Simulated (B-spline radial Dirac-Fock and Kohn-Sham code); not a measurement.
Auger decay of the 2p1/2 hole in No⁺

System: the No⁺ ion, [Rn] 5f13 7s2 (not the ground configuration).

Level of theory: one-electron (LDA, Dirac) transition rates at Dirac-Fock energies; a radial atomic solver. Kinetic energies are configuration averages from the vacuum level; the two-hole energies are estimated from single-hole states.

| transition | kinetic energy (eV) | width (meV) | share (%) |
| --- | --- | --- | --- |
| L2-L3M3 | 541.3 | 207 | 3.6 |
| L2-L3M4 | 1197.2 | 1260 | 21.9 |
| L2-L3M5 | 1497.9 | 268 | 4.6 |
| L2-L3N2 | 4424.6 | 277 | 4.8 |
| L2-L3N4 | 5178.9 | 266 | 4.6 |
| L2-L3N5 | 5257.1 | 59.1 | 1.0 |
| L2-L3O2 | 5951.1 | 67.0 | 1.2 |
| L2-L3O4 | 6195.4 | 57.7 | 1.0 |
| L2-M1M2 | 13217.1 | 174 | 3.0 |
| L2-M2M2 | 13636.0 | 170 | 2.9 |
| L2-M2M3 | 15184.9 | 374 | 6.5 |
| L2-M2M4 | 15866.1 | 157 | 2.7 |
| L2-M2M5 | 16140.9 | 211 | 3.6 |
| L2-M3M4 | 17391.7 | 173 | 3.0 |
| L2-M4M4 | 18060.1 | 114 | 2.0 |
| L2-M4M5 | 18346.5 | 452 | 7.8 |
| L2-M2N1 | 18838.6 | 48.9 | 0.8 |
| L2-M2N2 | 19048.8 | 76.9 | 1.3 |
| L2-M2N3 | 19474.0 | 100 | 1.7 |
| L2-M2N5 | 19872.9 | 56.4 | 1.0 |
| L2-M3N2 | 20573.3 | 65.8 | 1.1 |
| L2-M4N4 | 22007.1 | 50.0 | 0.9 |
| L2-M4N5 | 22080.6 | 110 | 1.9 |
| L2-M5N4 | 22290.8 | 80.7 | 1.4 |

Coster-Kronig rates are the weakest part of this model and often come out 1.5 to 2.5 times too large. The listed channels hold 84 % of the non-radiative rate. Summed by principal shells, of 5.78 eV in all: LMM 32.9 %, LLM 30.1 %, LMN 15.3 %, LLN 12.1 %, LMO 3.6 %, LLO 2.8 %.

Values without a named source are computed, but for edge energies of neutral atoms, which are taken from tables.
